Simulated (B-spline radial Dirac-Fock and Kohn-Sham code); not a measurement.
# Elastic and transport cross sections of actinium for electrons

Model: relativistic (Dirac) partial waves in the static field of the Dirac-Fock atom with Furness-McCarthy exchange, without polarisation or absorption potentials. Program: a radial atomic solver. σ_tr1 and σ_tr2 weight the cross section with 1 − P₁ and 1 − P₂ of cos θ; "backward" is the share scattered beyond 90°.

```csv
energy (eV),σ (a₀²),σ_tr1 (a₀²),σ_tr2 (a₀²),σ/σ_tr1,backward (%)
300,27.1,5.13,8.23,5.29,6.0
352,26.1,4.78,7.42,5.47,6.7
393,25.3,4.57,6.89,5.53,7.1
439,?,?,?,?,?
470,23.8,4.26,6.02,5.58,7.5
483,23.5,4.21,5.89,5.59,7.6
500,23.2,4.15,5.72,5.60,7.6
594,21.6,3.82,4.90,5.64,7.6
693,20.1,3.51,4.21,5.71,7.4
1000,16.7,2.73,2.84,6.12,6.7
1010,16.6,2.71,2.81,6.14,6.7
1490,13.6,1.93,1.86,7.07,6.0
```

**Question.** Fill in the row for 439 eV.

**Answer.** σ = 24.4 a₀², σ_tr1 = 4.38 a₀², σ_tr2 = 6.35 a₀², σ/σ_tr1 = 5.57, backward 7.4 %. The ratio σ/σ_tr1 is roughly the number of elastic collisions that randomise the direction.

Values without a named source are computed, but for edge energies of neutral atoms, which are taken from tables.
